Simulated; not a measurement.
Isolated molecules relaxed with PBE0-D4/def2-TZVP; ΔE leaves out vibrations. CBS: MP2 limit from def2 TZ/QZ plus the TZ coupled-cluster correction, frozen cores. This one scheme is used for every species. Functionals use def2-TZVPP. Elements past krypton have def2 core potentials. For Y outer-core shells are correlated without core-valence functions, which leaves a few kJ/mol of doubt a bond. Each species was taken in one conformer, which may not be the lowest.

Consider the ligand exchange at a Y–N bond: `C[O][Y]([NH2])[NH2]` + HCl → `C[O][Y]([NH2])[Cl]` + NH₃.

```json
{"level": "BLYP-D4", "ΔE (kJ/mol)": "-142.0"}
{"level": "r2SCAN-D4", "ΔE (kJ/mol)": "-152.5"}
{"level": "BHLYP-D4", "ΔE (kJ/mol)": "-157.5"}
{"level": "r2SCAN0", "ΔE (kJ/mol)": "-156.7"}
```

Problem. What does CCSD(T)/CBS give? (Estimate.)

Solution. Computed: -148.9 kJ/mol. The listed levels differ from it by 6.9, -3.6, -8.6, -7.8 kJ/mol.

Largest T1 diagnostic among the species: 0.013.

From r2SCAN to r2SCAN0 (25 % exact exchange), in def2-TZVPP and without D4, ΔE moves by −4.0 kJ/mol. In def2-TZVPP, CCSD(T) changes the Hartree–Fock value by +23.8 kJ/mol (the triples alone add +1.8 kJ/mol) and MP2 changes it by +22.0 kJ/mol.

CCSD(T)/CBS has its own doubt, a few kJ/mol and more with outer-core shells, so smaller differences from it don't rank the levels.

Wall times of runs on species here (2 to 12 atoms): BLYP-D4/def2-TZVPP single point (4 runs), 0.2 to 15 s each; BHLYP-D4/def2-TZVPP single point (4 runs), 0.25 to 20 s each; PBE0-D4/def2-TZVP relaxation (4 runs), 0.65 s to 6.6 min each; CCSD(T)/def2-TZVPP single point (4 runs), 0.25 s to 13 min each. They ran on 2 to 4 threads of AMD EPYC or AMD EPYC 7R13 (where recorded). Some hosts were shared, and the program was a development build.
